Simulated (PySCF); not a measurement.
One of the candidates below gave these computed data.

All candidates are C4H5F3.

* 1H NMR: chemical shifts (computed TMS as zero) by class: 5.98 (1 H), 5.63 (1 H), 2.11 (3 H) ppm [GIAO PBE0/pcSseg-1]
* Rotational structure: rotational constants A, B, C: 3.574, 2.472, 1.983 GHz [GFN2-xTB]
* Dipole: 2.56 D [PBE0/def2-SVPD]
* Polarisability: 51.5 au [PBE0/def2-SVPD]
* 13C NMR: chemical shifts (computed TMS as zero) by class: 144.7 (1 C), 132.9 (1 C), 124.6 (1 C), 19.4 (1 C) ppm [GIAO PBE0/pcSseg-1]
* NMR, other nuclei: isotropic shieldings of nuclei other than C and H, by class: 259 (3 F) ppm [GIAO PBE0/pcSseg-1]
* UV, first state: lowest singlet excitation: 7.46 eV (166 nm, f = 0.389) [TDDFT PBE0/def2-SVPD]
* Triplet: lowest triplet excitation (Tamm–Dancoff): 4.34 eV [TDA PBE0/def2-SVPD]

The electronic properties come from PySCF, for the isolated species, density fitting. Levels stand in brackets. Isolated species at its GFN2-xTB geometry, gas phase. Each NMR value is the plain mean over a class of atoms that symmetry, rotation or inversion makes alike.

Question: Which candidate is it?
A. `C[C@]1(F)CC1(F)F`
B. `C=C(F)[C@@H](F)CF`
C. `C=C(C)C(F)(F)F`

Answer: C. It is `C=C(C)C(F)(F)F`. Numbering: `[CH2:1]=[C:2]([CH3:3])[C:4]([F:5])([F:6])[F:7]`. Its formula, C4H5F3, gives 1 degree of unsaturation: 0 rings and 1 π bond in the structure found. 4 carbons fall into 4 classes; from least to most shielded: fully substituted alkene carbon [C2] (144.7 ppm), CF3 carbon [C4] (132.9 ppm), terminal =CH2 carbon [C1] (124.6 ppm), allylic carbon [C3] (19.4 ppm). Hydrogen classes from least to most shielded: 1 H on a terminal =CH2 carbon, C1 (5.98 ppm), 1 H on a terminal =CH2 carbon, C1 (5.63 ppm), 3 H on an allylic carbon, C3 (2.11 ppm). The other shieldings belong to: 259 ppm, fluorine of a CF3 group [F5/F6/F7]. S1 is mainly HOMO→LUMO (weight 0.96); the largest Löwdin shares of the orbital it empties are 0.37 on the terminal =CH2 carbon, 0.35 on the fully substituted alkene carbon and 0.09 on the allylic carbon, of the orbital it fills 0.35 on the terminal =CH2 carbon, 0.32 on the fully substituted alkene carbon, 0.07 on a vinylic hydrogen and 0.06 on a vinylic hydrogen. The optimised geometry has point group Cs and is an asymmetric top.

The others, at the same levels:
- `C=C(F)[C@@H](F)CF` fails: its computed 13C shifts are 170.8 (1 C), 98.6 (1 C), 95.4 (1 C), 89.0 (1 C) ppm, 1H shifts are 5.59 (1 H), 5.26 (1 H), 5.17 (1 H), 4.98 (1 H), 4.91 (1 H) ppm and rotational constant A is 4.126 GHz (against 3.574 GHz).
- `C[C@]1(F)CC1(F)F` fails: its computed lowest triplet excitation (Tamm–Dancoff) is 7.00 eV (against 4.34 eV) and static isotropic polarisability is 48.9 au (against 51.5 au).

Each candidate is one conformer, not necessarily the lowest. Dipoles, sizes and rotational constants follow the conformer. The torsions of the flexible species, by atom-mapped SMILES:
- `[CH2:1]=[C:2]([CH3:3])[C:4]([F:5])([F:6])[F:7]`: C1–C2–C4–F5 -121°
- `[CH2:1]=[C:2]([F:3])[C@@H:4]([F:5])[CH2:6][F:7]`: C1–C2–C4–F5 -3°, C2–C4–C6–F7 160°

Wall-clock times with 12 atoms in the input: TDDFT PBE0/def2-SVPD (2 runs), 17 to 19 s each; PBE0/pcSseg-1 NMR shielding (2 runs), 11 to 38 s each. They ran on one thread of AMD EPYC or Arm Neoverse V2 (where recorded). Each time covers all that its run computed. Some hosts were shared with other jobs.
